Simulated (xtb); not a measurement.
xtb input (GFN1-xTB):

```bash
xtb mol.xyz --gfn 1 --sp --chrg 0 --uhf 1
```
mol.xyz:
```
12

C     -2.24537479    -0.28229455    -0.06670439
C     -0.84159403     0.30426486    -0.17731920
C      0.23144790    -0.68874790     0.27351304
C      1.64882144    -0.16850467     0.18856934
O      2.02266139     0.88917810    -0.17573353
H     -2.35147988    -1.17592764    -0.68623855
H     -2.99763569     0.43824060    -0.39181775
H     -2.47751220    -0.56323303     0.96326976
H     -0.76227173     1.21106156     0.42611393
H     -0.63746387     0.60431956    -1.20736865
H      0.08048568    -1.00596509     1.31018148
H      0.20478343    -1.61022723    -0.31662476
```

Output:

```
           -------------------------------------------------
          |                Calculation Setup                |
           -------------------------------------------------

           -------------------------------------------------
          |                 G F N 1 - x T B                 |
           -------------------------------------------------

        Reference                      10.1021/acs.jctc.7b00118
      * Hamiltonian:
        H0-scaling (s, p, d)           1.850000    2.250000    2.000000
        zeta-weighting                 0.000000
      * Dispersion:
        s8                             2.400000
        a1                             0.630000
        a2                             5.000000
        s9                             0.000000
      * Repulsion:
        kExp                           1.500000
        rExp                           1.000000
      * Coulomb:
        alpha                          2.000000
        third order                    atomic
        anisotropic                    false
      * Halogen bond correction:
        rad-scale                      1.300000
        damping                        0.440000

          ...................................................
          :                      SETUP                      :
          :.................................................:
          :  # basis functions                  34          :
          :  # atomic orbitals                  34          :
          :  # shells                           24          :
          :  # electrons                        29          :
          :  # halogen bonds                     0          :
          :  max. iterations                   250          :
          :  Hamiltonian                  GFN1-xTB          :
          :  restarted?                      false          :
          :  GBSA solvation                  false          :
          :  PC potential                    false          :
          :  electronic temp.          300.0000000     K    :
          :  accuracy                    1.0000000          :
          :  -> integral cutoff          0.2500000E+02      :
          :  -> integral neglect         0.1000000E-07      :
          :  -> SCF convergence          0.1000000E-05 Eh   :
          :  -> wf. convergence          0.2000000E-04 e    :
          :  Broyden damping             0.4000000          :
          :  net charge                          0          :
          :  unpaired electrons                  1          :
          ...................................................

 iter      E             dE          RMSdq      gap      omega  full diag
   1    -16.9988225 -0.169988E+02  0.783E+00    1.99       0.0  T
   2    -17.0409842 -0.421617E-01  0.472E+00    1.92       1.0  T
   3    -17.0355348  0.544933E-02  0.145E+00    1.92       1.0  T
   4    -17.0461448 -0.106100E-01  0.185E-01    1.90       1.0  T
   5    -17.0463282 -0.183326E-03  0.244E-02    1.91       1.2  T
   6    -17.0463334 -0.522580E-05  0.393E-03    1.91       7.3  T
   7    -17.0463335 -0.770822E-07  0.201E-03    1.91      14.3  T
   8    -17.0463335 -0.125003E-07  0.176E-04    1.91     164.4  T
   9    -17.0463335 -0.130683E-09  0.788E-05    1.91     366.2  T

   *** convergence criteria satisfied after 9 iterations ***

         #    Occupation            Energy/Eh            Energy/eV
      -------------------------------------------------------------
         1        2.0000           -0.8052494             -21.9120
       ...           ...                  ...                  ...
         9        2.0000           -0.5561185             -15.1328
        10        2.0000           -0.5262742             -14.3206
        11        2.0000           -0.5242432             -14.2654
        12        2.0000           -0.5092635             -13.8578
        13        2.0000           -0.4922806             -13.3956
        14        2.0000           -0.4858118             -13.2196
        15        1.0000           -0.3423116              -9.3148 (HOMO)
        16                         -0.2721764              -7.4063 (LUMO)
        17                         -0.1382109              -3.7609
        18                         -0.1276549              -3.4737
        19                         -0.1069494              -2.9102
        20                         -0.1021573              -2.7798
       ...                                ...                  ...
        34                          0.7829528              21.3052
      -------------------------------------------------------------
                  HL-Gap            0.0701352 Eh            1.9085 eV
             Fermi-level           -0.3606529 Eh           -9.8139 eV

 SCC (total)                   0 d,  0 h,  0 min,  0.012 sec
 SCC setup                      ...        0 min,  0.000 sec (  1.178%)
 Dispersion                     ...        0 min,  0.000 sec (  0.883%)
 classical contributions        ...        0 min,  0.000 sec (  0.260%)
 integral evaluation            ...        0 min,  0.003 sec ( 24.804%)
 iterations                     ...        0 min,  0.003 sec ( 23.654%)
 molecular gradient             ...        0 min,  0.006 sec ( 46.893%)
 printout                       ...        0 min,  0.000 sec (  2.159%)

         :::::::::::::::::::::::::::::::::::::::::::::::::::::
         ::                     SUMMARY                     ::
         :::::::::::::::::::::::::::::::::::::::::::::::::::::
         :: total energy             -16.847481617859 Eh    ::
         :: gradient norm              0.025121321530 Eh/a0 ::
         :: HOMO-LUMO gap              1.908475575311 eV    ::
         ::.................................................::
         :: SCC energy               -17.046333489164 Eh    ::
         :: -> electrostatic           0.032101474101 Eh    ::
         :: repulsion energy           0.202393477526 Eh    ::
         :: dispersion energy         -0.003541606221 Eh    ::
         :: halogen bond corr.         0.000000000000 Eh    ::
         :: add. restraining           0.000000000000 Eh    ::
         :: total charge               0.000000000000 e     ::
         :::::::::::::::::::::::::::::::::::::::::::::::::::::

           -------------------------------------------------
          |                Property Printout                |
           -------------------------------------------------

    * Orbital Energies and Occupations

         #    Occupation            Energy/Eh            Energy/eV
      -------------------------------------------------------------
         1        2.0000           -0.8052494             -21.9120
       ...           ...                  ...                  ...
         3        2.0000           -0.6562282             -17.8569
         4        2.0000           -0.6301438             -17.1471
         5        2.0000           -0.6183793             -16.8270
         6        2.0000           -0.6017242             -16.3737
         7        2.0000           -0.5970215             -16.2458
         8        2.0000           -0.5676804             -15.4474
         9        2.0000           -0.5561185             -15.1328
        10        2.0000           -0.5262742             -14.3206
        11        2.0000           -0.5242432             -14.2654
        12        2.0000           -0.5092635             -13.8578
        13        2.0000           -0.4922806             -13.3956
        14        2.0000           -0.4858118             -13.2196
        15        1.0000           -0.3423116              -9.3148 (HOMO)
        16                         -0.2721764              -7.4063 (LUMO)
        17                         -0.1382109              -3.7609
Note: The following floating-point exceptions are signalling: IEEE_DENORMAL
normal termination of xtb
        18                         -0.1276549              -3.4737
        19                         -0.1069494              -2.9102
        20                         -0.1021573              -2.7798
        21                         -0.0642690              -1.7488
        22                         -0.0615386              -1.6746
        23                         -0.0521927              -1.4202
        24                          0.0742219               2.0197
        25                          0.0863461               2.3496
        26                          0.1599867               4.3535
       ...                                ...                  ...
        34                          0.7829528              21.3052
      -------------------------------------------------------------
                  HL-Gap            0.0701352 Eh            1.9085 eV
             Fermi-level           -0.3606529 Eh           -9.8139 eV

  Mulliken/CM5 charges         n(s)   n(p)   n(d)
     1C    -0.08598 -0.23669   1.008  3.078  0.000
     2C    -0.02874 -0.13944   1.027  3.002  0.000
     3C    -0.06166 -0.16282   1.048  3.014  0.000
     4C     0.30816  0.33826   1.202  2.490  0.000
     5O    -0.39483 -0.44126   1.738  4.657  0.000
     6H     0.02959  0.08106   0.970  0.000  0.000
     7H     0.03719  0.08826   0.963  0.000  0.000
     8H     0.02959  0.08106   0.970  0.000  0.000
     9H     0.03883  0.09542   0.961  0.000  0.000
    10H     0.03883  0.09542   0.961  0.000  0.000
    11H     0.04451  0.10037   0.955  0.000  0.000
    12H     0.04451  0.10037   0.955  0.000  0.000

Wiberg/Mayer (AO) data.
largest (>0.10) Wiberg bond orders for each atom

 ---------------------------------------------------------------------------
     #   Z sym  total        # sym  WBO       # sym  WBO       # sym  WBO
 ---------------------------------------------------------------------------
     1   6 C    3.996 --     2 C    1.015     8 H    0.987     6 H    0.987
                             7 H    0.983
     2   6 C    3.992 --     1 C    1.015     3 C    0.982    10 H    0.979
                             9 H    0.979
     3   6 C    3.981 --     4 C    1.022     2 C    0.982    12 H    0.954
                            11 H    0.954
     4   6 C    3.208 --     5 O    2.085     3 C    1.022
     5   8 O    2.195 --     4 C    2.085
     6   1 H    1.004 --     1 C    0.987
     7   1 H    1.004 --     1 C    0.983
     8   1 H    1.004 --     1 C    0.987
     9   1 H    1.004 --     2 C    0.979
    10   1 H    1.004 --     2 C    0.979
    11   1 H    1.017 --     3 C    0.954
    12   1 H    1.017 --     3 C    0.954
 ---------------------------------------------------------------------------

Topologies differ in total number of bonds
Writing topology from bond orders to xtbtopo.mol

 dipole moment from electron density (au)
     X       Y       Z
  -0.9222  -0.8519   0.2460  total (Debye):    3.252

           -------------------------------------------------
          | TOTAL ENERGY              -16.847481617859 Eh   |
          | GRADIENT NORM               0.025121321530 Eh/α |
          | HOMO-LUMO GAP               1.908475575311 eV   |
           -------------------------------------------------

------------------------------------------------------------------------
------------------------------------------------------------------------
 total:
 SCF:
```
